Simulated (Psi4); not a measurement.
The aim was a calculation of H$_{7}$OSi$_{2}$, charge +1, singlet, geometry from GFN2-xTB with CCSD/STO-3G in Psi4 1.11.

Input for Psi4:
```
memory 2 GB

molecule mol {
1 1
Si
O  1 1.804361
Si 2 1.804763 1 133.136575
H  1 1.455034 2 98.685502 3 -157.561268
H  1 1.451598 4 117.357663 2 -105.779746
H  1 1.454293 5 116.728607 4 146.478126
H  2 0.965208 1 113.157313 5 151.499086
H  10 1.454260 2 101.611667 7 89.364404
H  3 1.455043 8 117.046026 2 106.102995
H  3 1.451621 8 116.739287 9 146.589616
}

set {
  basis sto-3g
  reference rhf
}

energy('ccsd')
print_variables()
```

It wrote (shortened):

```
Traceback (most recent call last):
  File "psi4", line 375, in <module>
  File "<string>", line 15, in <module>
  File "site-packages/psi4/driver/molutil.py", line 288, in geometry

RuntimeError:
Fatal Error: Error finding defined anchor atom 10
The most recent 5 function calls were:

psi::PsiException::PsiException(std::__cxx11::basic_string<char, std::char_traits<char>, std::allocator<char> >, char const*, int)

Printing out the relevant lines from the Psithon --> Python processed input file:
    from psi4.driver.wrapper_database import database, db, DB_RGT, DB_RXN
    from psi4.driver.wrapper_autofrag import auto_fragments
    psi4_io = core.IOManager.shared_object()
    core.set_memory_bytes(2000000000)

--> mol = geometry("""
    1 1
    Si
    O  1 1.804361
    Si 2 1.804763 1 133.136575
    H  1 1.455034 2 98.685502 3 -157.561268

!----------------------------------------------------------------------------------!
!                                                                                  !
! Fatal Error: Error finding defined anchor atom 10                                !
! The most recent 5 function calls were:                                           !
! psi::PsiException::PsiException(std::__cxx11::basic_string<char,                 !
!     std::char_traits<char>, std::allocator<char> >, char const*, int)            !
!                                                                                  !
!----------------------------------------------------------------------------------!
```

Task: What went wrong, and how is it mended?

Result: Row 8 of the Z-matrix refers to an atom that comes later. The program stops before any SCF cycle: `Fatal Error: Error finding defined anchor atom 10`. Mend: refer to earlier atoms only.
```diff
 H  2 0.965208 1 113.157313 5 151.499086
-H  10 1.454260 2 101.611667 7 89.364404
+H  3 1.454260 2 101.611667 7 89.364404
 H  3 1.455043 8 117.046026 2 106.102995
```
The mended run converges to -649.19439 Eh.
